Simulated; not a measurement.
Kinetic energies: the exact non-interacting value of the Kohn-Sham orbitals and orbital-free approximations, in hartree. Species: Si2+ [Ne] 3s2; Cn [Rn] 5f14 6d10 7s2; Cm3+ [Rn] 5f7; Rb [Kr] 5s1. Calculated with a radial shooting solver on a logarithmic mesh with Libxc functionals: non-relativistic Kohn-Sham, r2SCAN, spin-polarised, spherical densities, point nucleus; meta-GGA in the generalised Kohn-Sham scheme. Every spin shell is full or empty, so the densities are truly spherical. Functionals are evaluated on that one density, not self-consistently.

functional	Si2+	Cn	Cm3+	Rb
exact	288.053	40936.9	28391.1	2938.53
Thomas-Fermi	266.38	39247	27161	2768.1
von Weizsacker	183.21	12939	9456.4	1350.2
TF + vW	449.58	52186	36618	4118.3
TF + vW/9	286.73	40685	28212	2918.1
TF + vW/5	303.02	41835	29052	3038.2
LC94	288.64	40956	28405	2940.5
APBEK	289.02	40961	28410	2942.7
revAPBEK	290.15	41008	28446	2948.9
Perdew 92	286.77	40688	28214	2918.4
Thakkar	288.17	40586	28162	2924.9
Pearson	283.17	40636	28174	2908.4
LKT	381.72	46686	32618	3572.8
DePristo-Kress	288.23	40858	28340	2937.0
Ernzerhof	288.75	40756	28266	2928.0

Time and hardware: 4 timed runs behind this took 0.17 to 0.48 s of wall time each, on one thread (processor not recorded).
